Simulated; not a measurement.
Reaction (cleavage of the Ge–B bond): `[CH3][GeH2][BH][AlH2]` + `C[SiH2]O` → `C[SiH2][O][GeH2][CH3]` + `[BH2][AlH2]`

Program: an electronic-structure code. Geometries: PBE0-D4/def2-TZVP. ΔE: electronic, gas phase. CBS: MP2 limit from def2 TZ/QZ plus the TZ coupled-cluster correction, frozen cores. This one scheme is used for every species. Functionals use def2-TZVPP. B3LYP here is the variant with VWN-RPA as its local correlation; programs differ in this. For Ge outer-core shells are correlated without core-valence functions, which leaves a few kJ/mol of doubt a bond. Scalar relativity is left out up to krypton. One conformer a species, not always the lowest.

| level | ΔE (kcal/mol) | difference from CCSD(T)/CBS |
| --- | --- | --- |
| PBE0-D4 | -7.9 | 2.0 |
| ωB97M-V | -10.9 | -1.0 |
| PBE0 | -7.2 | 2.7 |
| B3LYP | -10.0 | -0.1 |
| SCS-MP2/def2-TZVPP | -13.2 | -3.3 |
| CCSD(T)/def2-TZVPP | -10.9 | -1.0 |
| MP2/def2-QZVPP | -11.4 | -1.5 |
| SCS-MP2/def2-QZVPP | -12.9 | -3.0 |
| HF/CBS(def2) | -16.8 | -6.9 |
| CCSD/CBS(def2) | -10.4 | -0.5 |
| CCSD(T)/CBS | -9.9 | 0 |

Largest T1 diagnostic among the species: 0.012.

From PBE to PBE0 (25 % exact exchange), in def2-TZVPP and without D4, ΔE moves by −1.5 kcal/mol. The D4 term adds −1.2 kcal/mol with B3LYP and −0.7 kcal/mol with PBE0; it sums over pairs of atoms, weighted by their polarisabilities, and B3LYP, whose exchange is more repulsive, gets the larger term.

CCSD(T)/CBS has its own doubt, a few kJ/mol and more with outer-core shells, so smaller differences from it don't rank the levels.

Wall-clock times of runs on species here (6 to 15 atoms): PBE0-D4/def2-TZVPP single point (4 runs), 0.65 to 6 s each on 2 to 4 threads, plus one NVIDIA H100 GPU for one of the runs; CCSD(T)/def2-QZVPP single point (2 runs), 12 s to 3.7 min each on 2 threads, plus one NVIDIA H100 GPU for one of the runs. They ran on various AMD EPYC, Arm Neoverse and Intel Xeon processors (where recorded). Some hosts and some GPUs were shared, so the times are rough. The program was a development build.
